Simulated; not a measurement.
The numbers below are computed, except where a source is named.
Charge is removed step by step from the 4f5/2 level of Rn39+, starting from [Kr] 4d10 4f(5/2: 1, 7/2: 0). Code: a radial shooting solver on a logarithmic mesh with Libxc functionals. Model: Dirac Kohn-Sham, BLYP, spin-unpolarised, spherical densities, point nucleus.

| removed (e) | E - E(0) (eV) | eigenvalue (eV) | E minus straight line (eV) |
|---|---|---|---|
| 0 | 0.000 | -1675.2 | 0.000 |
| 0.25 | 420.93 | -1692.3 | -6.443 |
| 0.5 | 846.15 | -1709.5 | -8.601 |
| 0.75 | 1275.7 | -1726.7 | -6.459 |
| 1 | 1709.5 | -1744.0 | 0.000 |

Removing the whole electron costs 1709.5 eV by Delta-SCF, against 1675.2 eV from minus the eigenvalue at the starting occupation. Slater's transition state (half an electron removed) gives 1709.5 eV. Integrating minus the eigenvalue over the occupation (Janak's theorem) gives 1709.5 eV. The mean slope of the eigenvalue, de/dn, is 68.8 eV per electron. Ionisation energy of Rn39+ in the NIST Atomic Spectra Database: 1720 eV (theoretical).

Beside tabulated values, note that spin-unpolarised runs miss the spin-polarisation part of the exchange energy of open shells.

Timing: 5 timed runs behind this needed 0.16 to 0.17 s of wall time each (median 0.17 s), on one thread (processor not recorded).
